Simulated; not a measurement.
Task: Charge is removed step by step from the 1s1/2 level of Cd46+, starting from [He]. Code: a radial shooting solver on a logarithmic mesh with Libxc functionals. Model: Dirac Kohn-Sham, PBE, spin-unpolarised, spherical densities, point nucleus. At the starting occupation the eigenvalue is -31205 eV. Estimate the energy to remove one whole electron from this level, the eigenvalue at the end, and how far E(n) bends from a straight line.

Result: Delta-SCF 31585 eV; final eigenvalue -31959 eV; the deviation from the straight line is -94.381 eV at 0.5 electron removed, the largest on the grid computed. Slater's transition state (half an electron removed) gives 31587 eV. Integrating minus the eigenvalue over the occupation (Janak's theorem) gives 31585 eV. The mean slope of the eigenvalue, de/dn, is 754 eV per electron. Ionisation energy of Cd46+ in the NIST Atomic Spectra Database: 31451.1 eV (theoretical).

Beside tabulated values, note that spin-unpolarised runs miss the spin-polarisation part of the exchange energy of open shells.

Run times: 5 timed runs behind this needed 0.01 s of wall time each, on one thread of Arm Neoverse V2. The hosts were shared, so the times are rough.
